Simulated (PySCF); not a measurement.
Input for PySCF:
```python
from pyscf import gto, scf, dft

mol = gto.Mole()
mol.atom = '''
    C    -2.059645   -0.446113    0.147562
    C    -0.651651   -1.001283    0.219388
    Se    0.718859    0.376853   -0.095906
    H    -2.255574   -0.018596   -0.833518
    H    -2.778315   -1.243733    0.327945
    H    -2.206854    0.328836    0.896869
    H    -0.490808   -1.772078   -0.535251
    H    -0.441865   -1.423059    1.203040
'''
mol.basis = 'cc-pvdz'
mol.charge = 0
mol.spin = 1
mol.verbose = 5
mol.build()

mf = dft.UKS(mol)
mf.xc = 'blyp'
mf.kernel()
mf.analyze()
```

**Question.** What does this run give for the <S^2>, total energy?

**Answer.** 
The <S^2> is 0.751 and the total energy is -2480.6933 Eh.

These values belong to the state on which the SCF converged, which isn't shown to be the lowest.

**Question.** Roughly what does it cost on one core?

**Answer.** about 12 core-seconds (a rough figure).
